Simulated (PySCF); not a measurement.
ClCs, triplet, at the geometry of the source list (a higher spin typed on purpose: for a closed-shell molecule this is an excited state) (all electrons, no relativity).

Input for PySCF:
```python
from pyscf import gto, scf

mol = gto.Mole()
mol.atom = '''
    Cs   -0.89640000   -0.79160000   -0.84180000
    Cl    0.89640000    0.79160000    0.84180000
'''
mol.basis = '3-21g'
mol.spin = 2
mol.verbose = 4
mol.build()

mf = scf.UHF(mol)
mf.kernel()
mf.analyze()
```

Q: What does this run give for the number of basis functions, nuclear repulsion energy, <S^2>, total energy?

A: 
```yaml
number_of_basis_functions: 48
nuclear_repulsion_energy: 169.1604 Eh
"<S^2>": 2.001
total_energy: -7987.326904 Ha
```

These values belong to the state on which the SCF converged, which isn't shown to be the lowest.
